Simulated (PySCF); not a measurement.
CBrF2, charge +1, singlet, geometry from GFN2-xTB (a state made from the parent by changing its charge). Base run: M062X/STO-3G (PySCF).

Input for PySCF:
```python
from pyscf import gto, scf, dft

mol = gto.Mole()
mol.atom = '''
    F    -1.55699791   -1.01206517    0.07374414
    C    -0.85015423    0.02709998    0.00640006
    F    -1.49079797    1.10534875   -0.09839782
    Br    0.92945966   -0.02863292    0.00524237
'''
mol.basis = 'sto-3g'
mol.charge = 1
mol.verbose = 3
mol.build()

mf = dft.RKS(mol)
mf.xc = 'm062x'
mf.kernel()
```

The base run was repeated with changes; each row names its change, and settings that it needs were set with it.

| change | ΔE vs base (kcal/mol) | <S^2> | SCF cycles |
|---|---|---|---|
| base | 0.000 | 0.000 | 9 |
| reference = unrestricted | 0.000 | 0.000 | 9 |
| charge = 1; multiplicity = 5; reference = restricted open-shell | 333.0 | 6.000 | 15 |
| charge = 2; multiplicity = 2 | 420.4 | 0.752 | 17 |
| charge = 1; multiplicity = 3 | 117.7 | 2.002 | 15 |
| charge = 3; multiplicity = 1 | 1104.5 | 0.000 | 15 |
| charge = 2; multiplicity = 4 | 563.6 | 3.754 | 18 |
| charge = 2; multiplicity = 2; reference = restricted open-shell | 420.6 | 0.750 | 14 |
| charge = 0; multiplicity = 2 | -114.9 | 0.753 | 9 |
| charge = 1; multiplicity = 5 | 332.7 | 6.001 | 18 |

Open shells are given as the SCF converged; they aren't shown to be the lowest states, and a large step between rows can be another state.

All states are at the same geometry, so the differences are vertical. Another spin state of an ion may lie lower. Anions depend strongly on diffuse functions, and one that lies above the neutral species isn't bound at this level. A row whose <S^2> is well above S(S+1) is a mixture of spin states.
